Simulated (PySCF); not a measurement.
Worked example: oscillator strength and radiative lifetime

fluoronium with 1 HF (F2H3), SMILES F.[FH2+] (of its parts, which are bonded in the computed structure), charge +1, multiplicity 1.

Coordinates come from a ωB97X-D3(BJ)/def2-TZVP optimisation.

TDA-PBE0/def2-TZVPD run with PySCF puts the first singlet state with f over 0.02 at 12.85 eV (vertical), with the transition dipole (0.000, 0.000, 0.400) in atomic units.

Question: Find the oscillator strength, the wavelength and the radiative lifetime that this transition would have in vacuum if emission retraced absorption.

Answer: 
|μ|² = 0.1600 au, so |μ| = 1.02 D. ΔE = 12.85/27.211 = 0.4722 hartree. f = (2/3) ΔE |μ|² = 0.050 (the program prints 0.050).
λ = 1239.84/12.85 = 96 nm; ν = 103642 cm⁻¹.
Einstein's coefficient A = 0.6670 ν² f s⁻¹ (ν in cm⁻¹) = 3.6e8 s⁻¹, so τ = 1/A = 2.8 ns. This state is S2; the lower singlet has f = 0.000. The figure is the radiative limit of this one transition; relaxation, internal conversion, crossing to triplets and a medium change what is measured.
